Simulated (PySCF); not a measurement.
Match the calculated data to a structure.

All candidates are C4H11ClSi2.

| technique | computed result |
| --- | --- |
| Triplet | lowest triplet excitation (Tamm–Dancoff): 5.87 eV [TDA CAM-B3LYP/def2-SVPD] |
| 13C NMR | chemical shifts (computed TMS as zero) by class: 32.8 (1 C), 16.0 (1 C), 14.7 (1 C), -6.2 (1 C) ppm [GIAO PBE0/pcSseg-1] |
| UV, strongest line | among the 8 lowest singlet transitions: S7 at 7.31 eV (170 nm, f = 0.153) [TDDFT CAM-B3LYP/def2-SVPD] |
| Rotational structure | rotational constants A, B, C: 2.821, 0.746, 0.642 GHz [GFN2-xTB] |
| UV, first state | lowest singlet excitation: 6.26 eV (198 nm, f = 0.032) [TDDFT CAM-B3LYP/def2-SVPD] |
| 1H NMR | chemical shifts (computed TMS as zero) by class: 4.82 (1 H), 4.76 (1 H), 4.50 (1 H), 3.10 (1 H), 2.93 (1 H), 1.30 (3 H), 1.13 (1 H), 0.68 (1 H), 0.50 (1 H) ppm [GIAO PBE0/pcSseg-1] |

Electronic properties: PySCF, gas phase, density fitting. Levels stand in brackets. One conformer (not necessarily the lowest) at the GFN2-xTB geometry, without solvent, vibrations or thermal averaging. NMR classes are plain means over equivalent atoms (diastereotopic ones count apart unless rotation or inversion swaps them), as if these changed places fast.

Question: Which candidate is it?
A. `C[C@@H]1[SiH2]C[Si@H]1CCl`
B. `C=CCC[SiH2][SiH2]Cl`
C. `C=CC[SiH2][SiH2]CCl`
D. `C[Si@H]1C[Si@H](CCl)C1`

Answer: A. It is `C[C@@H]1[SiH2]C[Si@H]1CCl`. Numbering: `[CH3:1][C@@H:2]1[SiH2:3][CH2:4][Si@H:5]1[CH2:6][Cl:7]`. Its formula, C4H11ClSi2, gives 1 degree of unsaturation: 1 ring and 0 π bonds in the structure found. 4 carbons fall into 4 classes; from least to most shielded: sp3 C–Cl carbon [C6] (32.8 ppm), methyl carbon [C1] (16.0 ppm), ring sp3 carbon bound to silicon [C2] (14.7 ppm), ring sp3 carbon bound to silicon [C4] (-6.2 ppm). Hydrogen classes from least to most shielded: 1 H on an SiH2 silicon, Si3 (4.82 ppm), 1 H on an SiH silicon, Si5 (4.76 ppm), 1 H on an SiH2 silicon, Si3 (4.50 ppm), 1 H on an sp3 C–Cl carbon, C6 (3.10 ppm), 1 H on an sp3 C–Cl carbon, C6 (2.93 ppm), 3 H on a methyl carbon, C1 (1.30 ppm), 1 H on an sp3 carbon bound to silicon, C2 (1.13 ppm), 1 H on an sp3 carbon bound to silicon, C4 (0.68 ppm), 1 H on an sp3 carbon bound to silicon, C4 (0.50 ppm). The optimised geometry has point group C1 and is an asymmetric top.

The others, at the same levels:
- `C=CCC[SiH2][SiH2]Cl` fails: its computed 13C shifts are 150.2 (1 C), 120.5 (1 C), 38.1 (1 C), 12.3 (1 C) ppm, 1H shifts are 6.17 (1 H), 5.38 (1 H), 5.32 (2 H), 5.23 (1 H), 3.99 (2 H), 2.11 (2 H), 0.52 (2 H) ppm and rotational constant A is 6.488 GHz (against 2.821 GHz).
- `C=CC[SiH2][SiH2]CCl` fails: its computed 13C shifts are 147.0 (1 C), 118.8 (1 C), 31.3 (1 C), 22.2 (1 C) ppm, 1H shifts are 6.47 (1 H), 5.39 (1 H), 5.13 (1 H), 4.11 (2 H), 4.11 (2 H), 3.25 (2 H), 1.98 (2 H) ppm and rotational constant A is 1.597 GHz (against 2.821 GHz).
- `C[Si@H]1C[Si@H](CCl)C1` fails: it has 3 carbon classes against 4; its computed 13C shifts are 34.4 (1 C), 0.7 (2 C), 0.2 (1 C) ppm, 1H shifts are 5.23 (1 H), 5.11 (1 H), 3.03 (2 H), 0.90 (2 H), 0.39 (2 H), 0.30 (3 H) ppm and smallest rotational constant is 0.756 GHz (against 0.642 GHz).

Each candidate is one conformer, not necessarily the lowest. The conformers computed, where there is a choice (atom-mapped SMILES and torsion angles):
- `[CH3:1][C@@H:2]1[SiH2:3][CH2:4][Si@H:5]1[CH2:6][Cl:7]`: C4–Si5–C6–Cl7 -74°
- `[CH2:1]=[CH:2][CH2:3][CH2:4][SiH2:5][SiH2:6][Cl:7]`: C1–C2–C3–C4 -115°, C2–C3–C4–Si5 179°, C3–C4–Si5–Si6 -179°, C4–Si5–Si6–Cl7 -178°
- `[CH2:1]=[CH:2][CH2:3][SiH2:4][SiH2:5][CH2:6][Cl:7]`: C1–C2–C3–Si4 104°, C2–C3–Si4–Si5 -64°, C3–Si4–Si5–C6 69°, Si4–Si5–C6–Cl7 51°
- `[CH3:1][Si@H:2]1[CH2:3][Si@H:4]([CH2:5][Cl:6])[CH2:7]1`: C3–Si4–C5–Cl6 -50°

Time and hardware: 8 timed runs behind this (inputs of 18 atoms) needed 31 s to 3 min of wall time each (median 83 s), on one thread of various Arm Neoverse and Intel Xeon processors (where recorded). Of these: PBE0/pcSseg-1 NMR shielding (4 runs), 31 to 88 s each; TDDFT CAM-B3LYP/def2-SVPD, 2.1 min. This isn't a like-for-like benchmark. Some hosts were shared with other jobs.
